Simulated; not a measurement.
Reactions of C$_{2}$H$_{5}$NSSi (`C[SiH2]SC#N`).

Calculated with an electronic-structure code (gas phase, PBE0-D4/def2-TZVP geometries, no zero-point term in ΔE). CCSD(T)/CBS adds triple-zeta CCSD(T) − MP2 to the extrapolated MP2 energy (def2 sets, frozen cores). This one scheme is used for every species. Triplets are unrestricted, without spin–orbit coupling. For Br outer-core shells are correlated without core-valence functions, which leaves a few kJ/mol of doubt a bond. Scalar relativity is left out up to krypton. Each species was taken in one conformer, which may not be the lowest.

Order these by ΔE at CCSD(T)/CBS, lowest first. (Best estimate.)
A. `C[SiH2]SC#N` → `[CH2]` (triplet) + `N#CS[SiH3]`
B. `C[SiH2]SC#N` + `F[SiH2][SiH3]` → `C[SiH2][SiH2]F` + `N#CS[SiH3]`
C. `C[SiH2]SC#N` + `O[SiH](O)Br` → `CO[SiH](O)Br` + `N#CS[SiH3]`
D. `C[SiH2]SC#N` + H₂ → `N#CS[SiH3]` + CH₄

D (-0.14 eV), B (+0.15 eV), C (+1.12 eV), A (+5.07 eV).

Largest T1 diagnostic: 0.014, for `N#CS[SiH3]`.

Wall times of runs on species here: PBE0-D4/def2-TZVP vibrational analysis (7 runs), 0.15 s to 2.4 min each. They ran on 2 to 4 threads of various AMD EPYC and Intel Xeon processors (where recorded). Some shared hosts; development build.
